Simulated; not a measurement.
Species: Cs V. Configuration: [Kr] 4d10 5s2 5p3.

Calculated with a radial shooting solver on a logarithmic mesh with Libxc functionals: scalar-relativistic Kohn-Sham, LDA (Slater exchange, Perdew-Wang correlation), spin-polarised, spherical densities, point nucleus; open shells are filled with parallel spins first (spin-orbit coupling, left out, can overturn this in heavy ions).

Energy parts (Ry):
total: -15553.9020
kinetic: 16384.7523
electron-nucleus: -37490.3312
Hartree: 5920.7397
exchange-correlation: -369.0628

Orbitals (lengths in bohr, moments of r in powers of bohr; r(90%) holds 90 % of the orbital's charge):
orbital  occ.  eigenvalue (Ry)      <r^4>      <r>  r(90%)
1s up       1        -2631.714  2.252e-06  0.02613  0.0470
1s down     1        -2631.700  2.252e-06  0.02613  0.0470
2s up       1        -415.6231  0.0003787   0.1122   0.173
2s down     1        -415.6151  0.0003787   0.1122   0.173
2p up       3        -373.3704  0.0002747  0.09824   0.160
2p down     3        -373.3589  0.0002747  0.09824   0.160
3s up       1        -88.92907    0.01592   0.2995   0.440
3s down     1        -88.91650    0.01592   0.2994   0.440
3p up       3        -75.32982    0.01665   0.2973   0.446
3p down     3        -75.31614    0.01665   0.2973   0.446
3d up       5        -55.31246    0.01420   0.2737   0.429
3d down     5        -55.29957    0.01420   0.2737   0.429
4s up       1        -19.35181     0.4343   0.6945    1.00
4s down     1        -19.32499     0.4325   0.6941   0.999
4p up       3        -14.99376     0.5831   0.7390    1.08
4p down     3        -14.96405     0.5781   0.7381    1.08
4d up       5         -8.64530      1.081   0.8339    1.26
4d down     5         -8.60289      1.052   0.8300    1.25
5s up       1         -4.95181      12.76    1.636    2.33
5s down     1         -4.76618      12.80    1.632    2.33
5p up       3         -3.83953      21.00    1.846    2.64
5p down     0         -3.64889      21.82    1.855    2.67

The highest occupied level is 5p up at -52.240 eV. Spin moment in Bohr magnetons: 3. Summed over all electrons, <r^2> = 32.08 bohr^2, which gives a Langevin (diamagnetic) susceptibility term of -25.4 x 10^-6 cm^3/mol. The density falls to 0.001 e/bohr^3 at r = 3.40 bohr. For comparison, the ionisation energy in NIST's Atomic Spectra Database is 56 eV (theoretical). In exact Kohn-Sham theory the highest level is minus the ionisation energy, but local and semilocal functionals leave it too shallow, through self-interaction and a potential that decays too fast; potentials with the right tail come closer.

Cost: the calculation behind this needed 0.28 s (wall time) on one thread (processor not recorded).
